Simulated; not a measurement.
The gradient vanishes at this geometry of [TaH4]+ (point group C4v).

```xyz
5

Ta     0.0000     0.0000     0.7485
H      1.4440     0.0000    -0.1871
H      0.0000     1.4440    -0.1871
H     -1.4440     0.0000    -0.1871
H      0.0000    -1.4440    -0.1871
```
Charge +1, spin multiplicity 1.

**Question.** A frequency calculation with CCSD(T)/def2-TZVP with def2 ECPs, restricted, no frozen orbitals follows. What does it show?

**Answer.** Minimum. Harmonic wavenumbers (cm⁻¹): 477, 477, 611, 836, 852, 1989 (the lowest ones). Another start of this set ends 16.4 kcal/mol lower at this level (tetrahedral; that end against this one: sorted bond angles differing by up to 37°; Td). Frozen orbitals beyond the core potentials: 0. Spin–orbit coupling is left out, which matters for heavy atoms.
